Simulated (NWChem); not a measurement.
System: AlH$_{5}$SO$_{3}$; SMILES of its parts S.[Al]([OH])([OH])[OH]

NWChem input:

```
start job
memory heap 200 mb stack 900 mb global 1100 mb
geometry units angstroms noautosym nocenter noautoz
  Al    -0.119599    -0.573642    -0.029087
  O      1.196509    -0.722401     1.089471
  H      1.021322    -1.104124     1.963965
  O     -1.641917    -1.231082     0.447728
  H     -2.373204    -1.291339    -0.185489
  O      0.357280    -0.426777    -1.716683
  H      0.954468    -1.084094    -2.109340
  S     -0.155851     1.999342    -0.107420
  H      0.993154     1.826862     0.610280
  H      0.419832     1.460312    -1.249742
end
basis spherical
  Al library def2-svp
  O library def2-svp
  H library def2-svp
  S library def2-svp
end
dft
  xc b3lyp
  iterations 150
  mulliken
end
task dft energy
esp
  recalculate
  probe 0.07
  range 0.3
  factor 1.0
  spacing 0.02
end
task esp
```

Parts of the log:

```
             Northwest Computational Chemistry Package (NWChem) 7.3.0
             --------------------------------------------------------

                             Geometry "geometry" -> ""
                             -------------------------

 Output coordinates in angstroms (scale by  1.889725989 to convert to a.u.)

  No.       Tag          Charge          X              Y              Z
 ---- ---------------- ---------- -------------- -------------- --------------
    1 Al                  13.0000    -0.11959900    -0.57364200    -0.02908700
    2 O                    8.0000     1.19650900    -0.72240100     1.08947100
    3 H                    1.0000     1.02132200    -1.10412400     1.96396500
    4 O                    8.0000    -1.64191700    -1.23108200     0.44772800
    5 H                    1.0000    -2.37320400    -1.29133900    -0.18548900
    6 O                    8.0000     0.35728000    -0.42677700    -1.71668300
    7 H                    1.0000     0.95446800    -1.08409400    -2.10934000
    8 S                   16.0000    -0.15585100     1.99934200    -0.10742000
    9 H                    1.0000     0.99315400     1.82686200     0.61028000
   10 H                    1.0000     0.41983200     1.46031200    -1.24974200

 Effective nuclear repulsion energy (a.u.)     297.5746489280

                                 NWChem DFT Module
                                 -----------------

 Summary of "ao basis" -> "ao basis" (spherical)
 ------------------------------------------------------------------------------
       Tag                 Description            Shells   Functions and Types
 ---------------- ------------------------------  ------  ---------------------
 Al                         def2-svp                 8       18   4s3p1d
 O                          def2-svp                 6       14   3s2p1d
 H                          def2-svp                 3        5   2s1p
 S                          def2-svp                 8       18   4s3p1d

            General Information
            -------------------
          SCF calculation type: DFT
          Wavefunction type:  closed shell.
          No. of atoms     :    10
          No. of electrons :    58
           Alpha electrons :    29
            Beta electrons :    29
          Charge           :     0
          Spin multiplicity:     1
          Use of symmetry is: off; symmetry adaption is: off
          Maximum number of iterations: 150
          AO basis - number of functions:   103
                     number of shells:    49
          Convergence on energy requested:  1.00D-06
          Convergence on density requested:  1.00D-05
          Convergence on gradient requested:  5.00D-04

              XC Information
              --------------
                         B3LYP Method XC Potential
                     Hartree-Fock (Exact) Exchange  0.200
                        Slater Exchange Functional  0.800 local
                    Becke 1988 Exchange Functional  0.720 non-local
              Lee-Yang-Parr Correlation Functional  0.810
                  VWN I RPA Correlation Functional  0.190 local

             Grid Information
             ----------------
          Grid used for XC integration:  medium
          Radial quadrature: Mura-Knowles
          Angular quadrature: Lebedev.
          Tag              B.-S. Rad. Rad. Pts. Rad. Cut. Ang. Pts.
          ---              ---------- --------- --------- ---------
          Al                  1.25       88           9.0       590
          O                   0.60       49          11.0       434
          H                   0.35       45          12.0       434
          S                   1.00       88          11.0       590
          Grid pruning is: on
          Number of quadrature shells:   548
          Spatial weights used:  Erf1

      Superposition of Atomic Density Guess
      -------------------------------------

 Sum of atomic energies:        -865.70859231

      Non-variational initial energy
      ------------------------------

[...]

                     NWChem Electrostatic Potential Fit Module
                     -----------------------------------------

 Atom parameters

 Number of atoms is                                   10
 Number of basis functions is                        103

 Grid parameters

 Maximum number of grid points is                  42289
 Number of grid points is                          42288
 Grid range                                     0.300000 nm
 Grid spacing                                   0.020000 nm
 Probe radius                                   0.070000 nm
 Atom radius factor                             1.000000

 Atomic radii

    1    0.100000
    8    0.136000
   13    0.195000
   16    0.174000
 FASTESP  F
  using M.O. file = ./job.movecs

    Atom              Coordinates                           Charge

                                                  ESP

    1 Al   -0.011960   -0.057364   -0.002909    1.128011
    2 O     0.119651   -0.072240    0.108947   -0.851287
    3 H     0.102132   -0.110412    0.196397    0.411436
    4 O    -0.164192   -0.123108    0.044773   -0.842742
    5 H    -0.237320   -0.129134   -0.018549    0.397592
    6 O     0.035728   -0.042678   -0.171668   -0.818525
    7 H     0.095447   -0.108409   -0.210934    0.387602
    8 S    -0.015585    0.199934   -0.010742   -0.216605
    9 H     0.099315    0.182686    0.061028    0.188649
   10 H     0.041983    0.146031   -0.124974    0.215867
                                            ------------
                                                0.000000

 Dipole moment                                  0.494101

 Quadrupole moment Qxx                         -4.788503
                   Qyy                          4.726533
                   Qzz                          0.061970

 RMS deviation kJ/mol                           0.053395

 RRMS %                                        22.678099
```

Level: B3LYP/def2-SVP. Coordinates come from a PBE-D3(BJ)/def2-SVP optimisation. B3LYP is NWChem's, with the RPA form of VWN correlation.
